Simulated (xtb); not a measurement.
xtb input (GFN2-xTB):

```bash
xtb mol.xyz --gfn 2 --ohess tight --chrg -1 --uhf 1
```
mol.xyz:
```
3

Zn     0.01618024    -0.03121529    -0.02849369
F     -0.22140466     1.22934007    -1.08585837
F      0.17957526    -1.26500754     1.07602484
```

End of the output:

```
       2    245.88    -0.52471 ( 99.83%)    -0.58446 (  0.17%)    -0.52482
       3    281.93    -0.45376 ( 99.90%)    -0.54396 (  0.10%)    -0.45385
   ------------------------------------------------------------------------

   temp. (K)  partition function   enthalpy   heat capacity  entropy
                                   cal/mol     cal/K/mol   cal/K/mol   J/K/mol
 298.15  VIB   4.35                 1022.299      5.380      6.342
         ROT  0.271E+05              888.752      2.981     23.265
         INT  0.118E+06             1911.051      8.361     29.607
         TR   0.102E+28             1481.254      4.968     39.799
         TOT                        3392.3048    13.3289    69.4058   290.3939

       T/K    H(0)-H(T)+PV         H(T)/Eh          T*S/Eh         G(T)/Eh
   ------------------------------------------------------------------------
    298.15    0.540598E-02    0.688611E-02    0.329769E-01   -0.260908E-01
   ------------------------------------------------------------------------

         :::::::::::::::::::::::::::::::::::::::::::::::::::::
         ::                  THERMODYNAMIC                  ::
         :::::::::::::::::::::::::::::::::::::::::::::::::::::
Note: The following floating-point exceptions are signalling: IEEE_DENORMAL
normal termination of xtb
         :: total free energy         -10.324285643703 Eh   ::
         ::.................................................::
         :: total energy              -10.298194809320 Eh   ::
         :: zero point energy           0.001480127644 Eh   ::
         :: G(RRHO) w/o ZPVE           -0.027570962026 Eh   ::
         :: G(RRHO) contrib.           -0.026090834383 Eh   ::
         :::::::::::::::::::::::::::::::::::::::::::::::::::::

optimized geometry written to: xtbopt.xyz

           -------------------------------------------------
          | TOTAL ENERGY              -10.298194809320 Eh   |
          | TOTAL ENTHALPY            -10.291308699797 Eh   |
          | TOTAL FREE ENERGY         -10.324285643703 Eh   |
          | GRADIENT NORM               0.000112541682 Eh/α |
          | HOMO-LUMO GAP               6.675281180750 eV   |
           -------------------------------------------------

------------------------------------------------------------------------
------------------------------------------------------------------------
 total:
 SCF:
 ANC optimizer:
 analytical hessian:
```
